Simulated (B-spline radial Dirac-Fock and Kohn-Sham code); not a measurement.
The C-like isoelectronic sequence (6 electrons), Z = 94 to 110

Method: Dirac-Fock energy differences between relaxed states, corrected for Breit and QED terms. Computed with an atomic code on a B-spline grid. Binding energies in eV, tabulated ground configurations ([He] 2s2 2p2 throughout). Correlation energy is missing from these numbers.

| ion | 1s | 2s | outermost level | NIST ionisation energy |
| --- | --- | --- | --- | --- |
| Pu⁸⁸⁺ | 133565.1 | 33266.7 | 29860.2 (2p) | 32800 ± 300 |
| Am⁸⁹⁺ | 136984.1 | 34167.9 | 30590.8 (2p) | 33700 ± 300 |
| Cm⁹⁰⁺ | 140477.5 | 35090.2 | 31333.3 (2p) | 34600 ± 300 |
| Bk⁹¹⁺ | 144034.5 | 36031.9 | 32088.0 (2p) | 35500 ± 300 |
| Cf⁹²⁺ | 147660.2 | 36994.3 | 32855.1 (2p) | 36500 ± 400 |
| Es⁹³⁺ | 151360.6 | 37978.7 | 33634.9 (2p) | 37400 ± 400 |
| Fm⁹⁴⁺ | 155133.1 | 38985.1 | 34427.6 (2p) | 38400 ± 400 |
| Md⁹⁵⁺ | 158985.3 | 40015.1 | 35233.5 (2p) | 39500 ± 400 |
| No⁹⁶⁺ | ? | ? | ? | ? |
| Lr⁹⁷⁺ | 166924.3 | 42146.5 | 36886.2 (2p) | 41600 ± 400 |
| Rf⁹⁸⁺ | 171020.8 | 43250.6 | 37733.7 (2p) | 42700 ± 500 |
| Db⁹⁹⁺ | 175203.9 | 44381.2 | 38595.7 (2p) | 43800 ± 500 |
| Sg¹⁰⁰⁺ | 179476.2 | 45539.1 | 39472.6 (2p) | 44900 ± 500 |
| Bh¹⁰¹⁺ | 183840.5 | 46725.4 | 40364.9 (2p) | 46100 ± 500 |
| Hs¹⁰²⁺ | 188303.2 | 47941.9 | 41273.0 (2p) | 47300 ± 500 |
| Mt¹⁰³⁺ | 192851.1 | 49186.2 | 42197.3 (2p) | 48500 ± 500 |
| Ds¹⁰⁴⁺ | 197503.2 | 50462.7 | 43138.3 (2p) | 49800 ± 600 |

Q: Fill in the row of No⁹⁶⁺.

A: 1s 162916.7, 2s 41069.0, outermost 36052.9 (2p), NIST 40500 ± 400 eV.

NIST's values are for the lowest levels; a dash marks a value that is missing or belongs to another shell. Their kind here: theoretical. Where a p, d or f shell is open in either ion the computed value averages over both j values and all terms, while the table refers to the lowest levels; that difference holds spin-orbit splitting (largest in heavy or highly charged ions), term energies where several electrons share open shells, and correlation, and it can reach 10 % or more.
